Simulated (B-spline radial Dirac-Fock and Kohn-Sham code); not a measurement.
## Core and valence levels of Lr⁷⁴⁺

System: lawrencium as Lr⁷⁴⁺, [Ar] 3d10 4s1; nuclear rms radius 5.9465 fm (A = 266).

Input file task.json (cfg lists n, l and occupation; rrms is the nuclear radius in fm):

```json
{"items": [{
  "Z": 103,
  "q": 74,
  "cfg": [[1, 0, 2], [2, 0, 2], [2, 1, 6], [3, 0, 2], [3, 1, 6], [3, 2, 10], [4, 0, 1]],
  "A": 266,
  "rrms": 5.9465,
  "do": ["binding"]
}]}
```

Launch: `python xray_run.py task.json out`

These are calculated numbers from a B-spline atomic structure program; the model is multi-electron Dirac-Fock with separately optimised hole states, Breit and Lamb-shift corrections added in first order. Electron correlation is not included. Energies are counted from the vacuum level. Subshells whose hole state is unreliable or did not converge are left out.

All terms are in eV, carry their sign (relaxation lowers the binding energy) and add up to the binding energy; ⟨r⟩ is the mean radius of the orbital in the initial state.

```
  subshell  −ε (Koopmans)  relaxation    Gaunt  retardation  self-energy  vacuum polarisation  binding energy  ⟨r⟩ (bohr)
    K (1s)       159494.3      -67.67  -790.16        76.07      -551.78               165.00        158325.7       0.011
   L1 (2s)        35509.8      -24.86  -104.99         8.64       -98.95                29.19         35318.9       0.047
L2 (2p1/2)        34560.2      -28.56  -173.43        14.35       -15.60                 5.34         34362.3       0.037
L3 (2p3/2)        27683.6      -21.07  -102.75        26.06        -9.63                -0.72         27575.5       0.049
M2 (3p1/2)        12474.5       -4.80   -39.45         2.85        -4.73                 1.52         12429.9       0.113
M3 (3p3/2)        10754.3       -3.18   -23.34         6.14        -3.09                -0.20         10730.7       0.132
M4 (3d3/2)        10140.7       -4.78   -18.38         2.02         0.97                -0.24         10120.3       0.113
M5 (3d5/2)         9814.1       -4.09   -13.56         2.22         0.21                -0.21          9798.7       0.118
   N1 (4s)         6402.5       -0.33    -9.10         1.07        -8.54                 2.56          6388.2       0.239
```

For the deepest level, K (1s), the Breit terms make up -0.451 % of the binding energy, QED -0.244 % and orbital relaxation -0.043 %.

Going to the tabulated ground configuration of the next ion removes an electron from N1 (4s), computed at 6388.2 eV. NIST lists 6390 ± 90 eV as the ionisation energy of this species (theoretical), +1.83 eV from the computed value, within the stated uncertainty.
